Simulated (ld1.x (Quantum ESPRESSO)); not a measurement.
nitrogen (N) PAW: all-electron and pseudo phase curves

ld1.x (Quantum ESPRESSO) 7.5 input, shortened:

```
&input
   title='N', zed=7., rel=0, dft='PZ', iswitch=3,
   config='[He] 2s2 2p3'
 /
 &inputp
   pseudotype=3, lpaw=.true., tm=.true., lloc=-1, rcloc=1.96,
   nlcc=.true., new_core_ps=.true., rcore=0.95,
   which_augfun='BESSEL', rmatch_augfun=0.50
 /
4
2S  1  0   2.00   0.00  0.65  0.90  0.0
2S  1  0   0.00   1.05  0.65  0.90  0.0
2P  2  1   3.00   0.00  2.25  2.65  0.0
2P  2  1   0.00   2.55  2.25  2.65  0.0
 &test
   configts(1)='2s2 2p3'
 /
```

The phase is arctan(r·u′/u) with u = r·R(r), unwrapped; energies in Ry, scanned from -3 to 5 Ry. A pole is an energy at which the radial function vanishes at the test radius. The pseudo phase is shifted by a multiple of π to meet the all-electron one at the reference energy, and phase errors are pseudo minus all-electron; the curves can meet again beyond the range given. Levels narrower than the energy grid can be missing from the lists of poles.

```json
{"channel": "s", "radius (bohr)": "2.89", "reference energy (Ry)": "-1.35", "poles, all-electron": "-1.25, 3.12", "poles, pseudo": "-1.25, 3.12", "unbroken range about the reference energy with phases within 0.05 rad": "the whole range", "phase error 1 Ry above the reference energy (rad)": "+0.000"}
{"channel": "p", "radius (bohr)": "2.89", "reference energy (Ry)": "-0.53", "poles, all-electron": "-0.36, 3.29", "poles, pseudo": "-0.36, 3.29", "unbroken range about the reference energy with phases within 0.05 rad": "the whole range", "phase error 1 Ry above the reference energy (rad)": "-0.000"}
```

Phases in the s channel:

```tsv
E (Ry)	all-electron	pseudo
-3.00	1.350	1.350
-2.52	1.320	1.320
-2.04	1.263	1.263
-1.56	0.945	0.945
-1.08	-1.713	-1.713
-0.60	-1.859	-1.859
-0.12	-1.993	-1.993
0.36	-2.268	-2.268
0.84	-3.133	-3.133
1.32	-4.138	-4.138
1.80	-4.462	-4.462
2.28	-4.595	-4.595
2.76	-4.671	-4.671
3.24	-4.725	-4.725
3.72	-4.772	-4.771
4.20	-4.820	-4.819
4.68	-4.880	-4.879
```

The calculation behind this took 0.65 s of wall time on one thread (processor not recorded).
